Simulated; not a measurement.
Reactions of `O=C(O)C[SiH3]`.

Calculated with an electronic-structure code (gas phase, PBE0-D4/def2-TZVP geometries, no zero-point term in ΔE). CCSD(T)/CBS adds triple-zeta CCSD(T) − MP2 to the extrapolated MP2 energy (def2 sets, frozen cores). This one scheme is used for every species, atoms too. DFT in def2-TZVPP. No spin–orbit coupling; open shells (•) take unrestricted orbitals. Spin–orbit coupling would lower the free atoms: a little for C, O, Si. For As, Se outer-core shells are correlated without core-valence functions, so the limit isn't a true one: a few kJ/mol of doubt a bond, and 10 to 20 or more in all where bonds break to atoms. Scalar relativity is left out up to krypton. Each species was taken in one conformer, which may not be the lowest.

| reaction | CCSD(T)/CBS(def2) (kJ/mol) |
| --- | --- |
| `O=C(O)C[SiH3]` + `C[CH2][Al]([F])[F]` → `[F][Al]([F])[SiH3]` + `CCCC(=O)O` | 15 |
| `O=C(O)C[SiH3]` → `[CH2]C(=O)O`• + `[SiH3]`• | 365 |
| `O=C(O)C[SiH3]` + `NCF` → `FCNC[SiH3]` + `O=CO` | ? |
| `O=C(O)C[SiH3]` + H₂Se → `O=C(O)[SeH]` + `C[SiH3]` | 7 |
| `O=C(O)C[SiH3]` + `OCO` → `OCOC[SiH3]` + `O=CO` | 89 |
| `O=C(O)C[SiH3]` + `OC(O)=[Se]` → `OC(=[Se])O[SiH3]` + acetic acid | -92 |
| `O=C(O)C[SiH3]` + propane → `CC(C)CC(=O)O` + SiH₄ | 25 |
| `O=C(O)C[SiH3]` → 2 C• + 6 H• + 2 O• + Si• | ? |
| `O=C(O)C[SiH3]` + `C[AsH]C` → `C[AsH]C[SiH3]` + acetic acid | -8 |
| `O=C(O)C[SiH3]` + `B1O[SiH2]1` → `[SiH3][SiH]1BO1` + acetic acid | ? |

Q: Fill in the missing values. (Estimate.)

A: the program gave: `O=C(O)C[SiH3]` + `NCF` → `FCNC[SiH3]` + `O=CO`: +67.2 kJ/mol; `O=C(O)C[SiH3]` → 2 C• + 6 H• + 2 O• + Si•: +4232.2 kJ/mol; `O=C(O)C[SiH3]` + `B1O[SiH2]1` → `[SiH3][SiH]1BO1` + acetic acid: -12.4 kJ/mol.

Largest T1 diagnostic: 0.019, for `[CH2]C(=O)O`•.

Wall-clock times of runs on species here (3 to 17 atoms): PBE0-D4/def2-TZVPP single point (24 runs), 0.45 to 7 s each on 2 to 4 threads, plus one NVIDIA H100 GPU for 2 of the runs; PBE0-D4/def2-TZVP vibrational analysis (18 runs), 4.5 s to 6.8 min each on 2 to 4 threads. They ran on various AMD EPYC, Arm Neoverse and Intel Xeon processors (where recorded). Some hosts and some GPUs were shared, and the program was a development build.
